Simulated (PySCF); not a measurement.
**Nuclear repulsion and electron count by hand**

System: ClGe, charge +1, singlet, geometry from GFN2-xTB (a state made from the parent by changing its charge). Level: WB97M-V/def2-SVPD (PySCF). Sums are taken with unrounded values, so a last digit can differ.

Coordinates (Å):

```
atom        x        y         z
----  -------  -------  --------
Cl1   0.00000  0.00000  -1.31703
Ge2   0.00000  0.00000   0.69967
```

Question: Work out the nuclear repulsion energy and the numbers of alpha and beta electrons.

Answer: In atomic units each pair adds Z_i Z_j / r_ij, with r in bohr (1 bohr = 0.529177 Å).
| pair | r (Å) | r (bohr) | Z_i Z_j | term (Eh) |
|---|---|---|---|---|
| Cl1-Ge2 | 2.0167 | 3.8110 | 544 | 142.7445 |
The sum is 142.7445 Eh; PySCF gives 142.7445 Eh. The atomic numbers add up to 49, so at charge +1 there are 48 electrons; multiplicity 1 means 0 unpaired, so 24 alpha and 24 beta.
